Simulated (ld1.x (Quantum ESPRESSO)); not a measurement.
# Si (Z = 14): TM pseudisation with LDA (PZ), scalar-relativistic reference atom.

* Element: silicon (Si)
* Generator: ld1.x (Quantum ESPRESSO) 7.5
* Type: norm-conserving Troullier–Martins (Kleinman–Bylander form)
* Functional: LDA (PZ)
* Relativity: scalar-relativistic
* Frozen core: [Ne]
* Valence charge: 4
* Reference configuration: 3s1.5 3p2.5
* Partial waves: 3s (bound): rc 1.25 bohr; 3p (bound): rc 1.40 bohr; 3d channel at 0.45 Ry: rc 1.30 bohr
* Local potential: the d channel
* Core correction: none

All-electron outer shells of the reference configuration (LDA (PZ), scalar-relativistic, ld1.x):

| shell | level (eV) | outermost node (bohr) | outermost maximum (bohr) |
| --- | --- | --- | --- |
| 2s | -139.55 | 0.15 | 0.45 |
| 2p | -96.41 | – | 0.39 |
| 3s | -11.27 | 0.72 | 1.77 |
| 3p | -4.47 | 0.72 | 2.11 |

**Question.** Estimate the cutoffs (Ry, on a coarse ladder) from which the occupation-weighted sum of valence levels, in a spherical-Bessel basis at the reference potential, stays within 10 and 1 mRy of its value at 400 Ry.

**Answer.** 50 Ry and 100 Ry.

**Question.** Does the potential have ghost states?

**Answer.** Ghost state, extra bound levels that the all-electron valence spectrum of the same l lacks: s at -10.2 eV. A true bound ghost makes a file unfit for plane-wave use.

Its largest configuration-test error is +373 meV (3s1 3p2). 3 of 9 tests not solved or not reliable. Not counted: 3s2 3p0 (solver errors, printed error -13.0 eV); 3s1 3p0 (solver errors, printed error -4.4 eV); 3s2 3p2 (spin-polarised) (solver errors, printed error -72.7 eV).

Timing: the calculation behind this took 2.5 s of wall time on one thread (processor not recorded).
